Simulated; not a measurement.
`CC[O][GeH]([F])[F]` and `CC[O][GeH]([CH3])[F]` differ in one atom or group.

PBE0-D4/def2-TZVP geometries, multiplicity 1. Each molecule was computed in one conformer, which needn't be the lowest.

Scalar relativity is left out up to krypton.

```
                                        property  `CC[O][GeH]([F])[F]`
            HOMO–LUMO gap (PBE0/def2-TZVPP) / eV                  8.82
           HOMO–LUMO gap (B3LYP/def2-TZVPP) / eV                  8.19
              LUMO energy (PBE0/def2-TZVPP) / eV                  0.17
           LUMO energy (ωB97M-V/def2-TZVPP) / eV                  2.17
               LUMO energy (PBE/def2-TZVPP) / eV                 -0.95
size of the dipole moment (B3LYP/def2-TZVPP) / D                  3.09
```

**Question.** What does the change do to each property? (Estimate.)

**Answer.** The calculation gave: 
```tsv
property	`CC[O][GeH]([CH3])[F]`	shift
HOMO–LUMO gap (PBE0/def2-TZVPP) / eV	9.05	0.23
HOMO–LUMO gap (B3LYP/def2-TZVPP) / eV	8.49	0.30
LUMO energy (PBE0/def2-TZVPP) / eV	1.02	0.85
LUMO energy (ωB97M-V/def2-TZVPP) / eV	2.57	0.40
LUMO energy (PBE/def2-TZVPP) / eV	0.06	1.01
size of the dipole moment (B3LYP/def2-TZVPP) / D	1.88	-1.21
```

With PBE0 the HOMO rises by 0.62 eV and the LUMO rises by 0.85 eV, so the gap widens by about 0.23 eV. PBE moves the HOMO by 0.58 eV and ωB97M-V by 0.61 eV. Dipoles are sizes alone; their direction can turn.

B3LYP here is the variant with VWN-RPA as its local correlation; programs differ in this.

Positive LUMOs are unbound, so they and the gaps depend on the basis.

Wall-clock times of runs on species here (12 to 15 atoms): PBE0-D4/def2-TZVPP single point (2 runs), 3.5 to 17 s each; wB97M-V/def2-TZVPP single point (2 runs), 8 to 22 s each; B97M-V/def2-TZVPP single point, 24 s; PBE0-D4/def2-TZVP relaxation (2 runs), 24 to 35 s each; PBE0-D4/def2-TZVP vibrational analysis, 2.6 min. They ran on one NVIDIA H100 GPU, with 2 threads of AMD EPYC 7R13 (where recorded). Some hosts and some GPUs were shared, so the times are rough. The program was a development build.
